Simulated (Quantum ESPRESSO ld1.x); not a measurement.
Values are calculated unless marked as measured or tabulated.
Problem. Orbital eigenvalues (eV) of the plutonium ion Pu+, [Rn] 5f6 7s1, of relativity; Dirac values are averaged over j with weights 2j + 1. Spin-unpolarised spherical Kohn-Sham, PBEsol, point nucleus, ld1.x of Quantum ESPRESSO 7.5. A level marked "c x" has the speed of light scaled by that factor and shares open shells by 2j + 1; other Dirac levels either fill j = l - 1/2 first or share by 2j + 1.

shell       non-rel.
4p           -1051.2
4d           -803.42
4f           -459.30
5s           -259.48
5p           -207.48
5d           -116.36
6s           -40.698
6p           -26.633
5f           -13.900
6d (empty)   -7.8644
7s           -7.5309
7p (empty)   -5.1073

Give the values at the level "Dirac, c x 2".

Solution. 
shell       Dirac, c x 2  change of magnitude (%)
4p               -1076.0                    +2.36
4d               -801.48                    -0.24
4f               -450.16                    -1.99
5s               -275.28                    +6.09
5p               -212.80                    +2.56
5d               -115.24                    -0.96
6s               -43.215                    +6.18
6p               -27.084                    +1.70
5f               -12.344                   -11.20
6d (empty)       -7.5717                    -3.72
7s               -7.7595                    +3.04
7p (empty)       -5.0888                    -0.36

Timing: of two timed runs behind this, the shorter took 0.67 s of wall time and the longer 0.94 s, on one thread of Intel Xeon at 2.6 GHz. The hosts were shared, so the times are rough.
